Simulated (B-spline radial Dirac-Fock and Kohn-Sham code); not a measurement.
Binding energies of Hs¹⁰²⁺ at several levels of theory

System: hassium as Hs¹⁰²⁺ in the configuration 1s2 2s2 2p2 (predicted ground configuration).

The density-functional columns are spherical, spin-unpolarised Dirac-Kohn-Sham results without Breit or QED terms: −ε is minus the orbital energy of the initial state and ΔSCF the difference of two total energies. The reference in the last column comes from Dirac-Fock ΔSCF + Breit + QED. All numbers are from a radial finite-basis atomic code, in eV; a selection of levels is shown. For the 1s level of heavy atoms much of the gap between ΔSCF and the reference is the Breit and QED part, -1169.0 eV here; for other levels the error of the functional can be larger.

| level | LDA −ε | LDA ΔSCF | Dirac-Fock |
| --- | --- | --- | --- |
| K (1s) | 188387.3 | 189516.2 | 188303.2 |
| L1 (2s) | 47847.8 | 48125.3 | 47941.9 |
| L2,3 (2p) | 41093.4 | 41381.0 | 41273.0 |

Values without a named source are computed, but for edge energies of neutral atoms, which are taken from tables.
